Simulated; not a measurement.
A set of 12 reactions (ligand exchange), with CCSD(T)/CBS values in kJ/mol:

| reaction | ΔE |
| --- | --- |
| `[CH3][SbH][SH]` + H–F → `[F][SbH][SH]` + CH₄ | -64.9 |
| `[Au][Au]` + `CNC` → `C[N](C)[Au]` + `[AuH]` | 154.8 |
| `[NH2][GaH][OH]` + NH₃ → `[NH2][GaH][NH2]` + H₂O | 18.7 |
| `C=[C](C)[AlH][CH3]` + `[SH][GeH3]` → `[CH3][AlH][S][GeH3]` + `C=CC` | -130.1 |
| `CO[SiH2]S[SiH2]OC` + HCl → `CO[SiH2]S[SiH2]Cl` + CH₃OH | -2.1 |
| `[SiH]O[SiH3]` + HBr → `[SiH]Br` + `O[SiH3]` | 10.5 |
| `C[SiH]1C[Se]1` + H–F → `F[SiH]1C[Se]1` + CH₄ | -126.9 |
| `N[SiH]1C=N1` + HBr → `Br[SiH]1C=N1` + NH₃ | -33.6 |
| `OBOBF` + `C#C[SeH]` → `C#C[Se]BF` + `OBO` | 51.7 |
| `[SiH3]O[Si]O[SiH3]` + H₂S → `[SiH3]O[Si]S` + `O[SiH3]` | 62.7 |
| `C=[C]([GaH2])[GaH][F]` + `[AsH3]` → `[GaH2][AsH2]` + `C=[CH][GaH][F]` | -57.7 |
| `C[Si](F)(F)CO` + `[OH][AlH2]` → `C[Si](F)(F)[O][AlH2]` + CH₃OH | -158.2 |

Calculated with an electronic-structure code (gas phase, PBE0-D4/def2-TZVP geometries, no zero-point term in ΔE). CCSD(T)/CBS is the MP2 limit (def2-TZVPP, def2-QZVPP) plus CCSD(T) − MP2 in def2-TZVPP, frozen cores. This one scheme is used for every species. DFT in def2-TZVPP. B3LYP here is the variant with VWN-RPA as its local correlation; programs differ in this. def2 core potentials past Kr. For As, Au, Br, Ga, Ge, Sb, Se outer-core shells are correlated without core-valence functions, which leaves a few kJ/mol of doubt a bond. Scalar relativity is left out up to krypton. One conformer a species, not always the lowest.

Q: Give the mean, mean absolute and largest difference (level minus CCSD(T)/CBS, kJ/mol) for: r2SCAN-D4, ωB97X-V, ωB97M-V, B2PLYP, PBE, r2SCAN, PBE0, B3LYP, MP2/def2-TZVPP, CCSD/def2-TZVPP, HF/def2-QZVPP, MP2/def2-QZVPP, SCS-MP2/def2-QZVPP, HF/CBS(def2). (Estimate.)

A: Computed: 
```
             level  mean  mean absolute  largest
         r2SCAN-D4  -4.1            6.1    -18.0
           ωB97X-V   2.4            6.1     21.6
           ωB97M-V   2.5            5.7     23.3
            B2PLYP   0.3            5.7    -14.2
               PBE  -4.6           10.3     20.8
            r2SCAN  -4.5            6.5    -19.1
              PBE0  -1.3            7.6     21.2
             B3LYP  -0.3            8.5    -24.8
    MP2/def2-TZVPP   1.7            2.5     11.2
   CCSD/def2-TZVPP   3.3            5.0      9.4
     HF/def2-QZVPP   6.9           21.6     95.6
    MP2/def2-QZVPP   0.5            2.3      6.7
SCS-MP2/def2-QZVPP   1.4            3.7     11.4
      HF/CBS(def2)   6.9           21.8     95.7
```

The largest T1 diagnostic in the set is 0.029, for `C[N](C)[Au]` (customary mark 0.02).

CCSD(T)/CBS is a level of theory with its own doubt, and the functionals carry their triple-zeta basis error, so these figures describe this set and don't rank the functionals.

Wall-clock times of runs on species here (2 to 17 atoms): PBE0-D4/def2-TZVPP single point (42 runs), 0.15 to 6.5 s each on 2 to 4 threads, plus one NVIDIA H100 GPU for 2 of the runs; wB97X-V/def2-TZVPP single point (42 runs), 0.4 to 16 s each on 2 to 4 threads, plus one NVIDIA H100 GPU for 2 of the runs; MP2/def2-QZVPP single point (26 runs), 4.3 to 52 s each on 2 to 4 threads, plus one NVIDIA H100 GPU for 3 of the runs; PBE0-D4/def2-TZVP vibrational analysis (36 runs), 0.8 s to 2.8 min each on 2 to 4 threads, plus one NVIDIA H100 GPU for one of the runs. They ran on various AMD EPYC, Arm Neoverse and Intel Xeon processors (where recorded). Some hosts and some GPUs were shared, so the times are rough. The program was a development build.
